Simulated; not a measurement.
Consider the ligand exchange at the Al–C bond: `C[O][Al]([CH3])[Cl]` + NH₃ → `C[O][Al]([NH2])[Cl]` + CH₄.

Calculated with an electronic-structure code (gas phase, PBE0-D4/def2-TZVP geometries, no zero-point term in ΔE). CCSD(T)/CBS adds triple-zeta CCSD(T) − MP2 to the extrapolated MP2 energy (def2 sets, frozen cores). This one scheme is used for every species. Functionals use def2-TZVPP. Each species was taken in one conformer, which may not be the lowest.

| species | CAM-B3LYP-D4 energy (Eh) |
| --- | --- |
| `C[O][Al]([CH3])[Cl]` | -857.85071 |
| NH₃ | -56.55787 |
| `C[O][Al]([NH2])[Cl]` | -873.93786 |
| CH₄ | -40.50551 |

(1) Work out ΔE.

Largest T1 diagnostic among the species: 0.011.

Results:

(1) ΔE = (-873.93786) + (-40.50551) − (-857.85071) − (-56.55787) = -0.03479 Eh = -91.3 kJ/mol. CCSD(T)/CBS gives -87.0 kJ/mol.

From BLYP to BHLYP (50 % exact exchange), in def2-TZVPP and without D4, ΔE moves by −7.2 kJ/mol. In def2-TZVPP, CCSD(T) changes the Hartree–Fock value by +11.3 kJ/mol (the triples alone add +1.8 kJ/mol) and MP2 changes it by +9.1 kJ/mol.

Wall times of runs on species here: PBE0-D4/def2-TZVP vibrational analysis (4 runs), 1.7 s to 4.3 min each. They ran on 2 to 4 threads of various AMD EPYC and Arm Neoverse processors (where recorded). Some shared hosts; development build.
